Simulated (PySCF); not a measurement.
Compound: C₃H₆Si.
Atom-mapped SMILES: `[CH:1]#[C:2][CH2:3][SiH3:4]` (hydrogens: H5 on C1; H6, H7 on C3; H8, H9, H10 on Si4)

A PySCF run (density fitting, gas phase, GFN2-xTB geometry) gave HOMO -7.48 eV, LUMO 0.64 eV, dipole 0.69 D.

Task: Which of these levels was it?
A. PBE0/pcSseg-1
B. PBE0/6-31++G**
C. PBE0/def2-SVPD
D. BHandHLYP/aug-pcSseg-1

Result: A. It is PBE0/pcSseg-1. All candidates on this geometry:

```
                      level and settings           kind  basis functions  SCF cycles     E (Eh)  HOMO (eV)  LUMO (eV)  dipole (D)
         PBE0/6-31++G**, start guess sap  global hybrid              112          12  -407.0586      -7.41      -0.12        0.75
                          PBE0/def2-SVPD  global hybrid              132          12  -406.8979      -7.49       0.34        0.71
                           PBE0/pcSseg-1  global hybrid              105          12  -407.0451      -7.48       0.64        0.69
BHandHLYP/aug-pcSseg-1, start guess vsap  global hybrid              165          11  -407.2462      -8.52       0.13        0.73
```

The nearest other candidate, by the summed differences of HOMO and LUMO, is PBE0/def2-SVPD: its HOMO differs by -0.01 eV and its LUMO by -0.30 eV. Cycle counts include a coarse-grid stage where the run had one. All basis functions are spherical, in the Pople sets too.

Wall time of the runs with 10 atoms in the input: PBE0/6-31++G** indirect spin-spin coupling, 18 s; PBE0/pcSseg-1 NMR shielding, 24 s; TDDFT PBE0/def2-SVPD, 27 s; BHandHLYP/aug-pcSseg-1 NMR shielding, 30 s. They ran on one thread (processor not recorded). Each time covers all that its run computed.
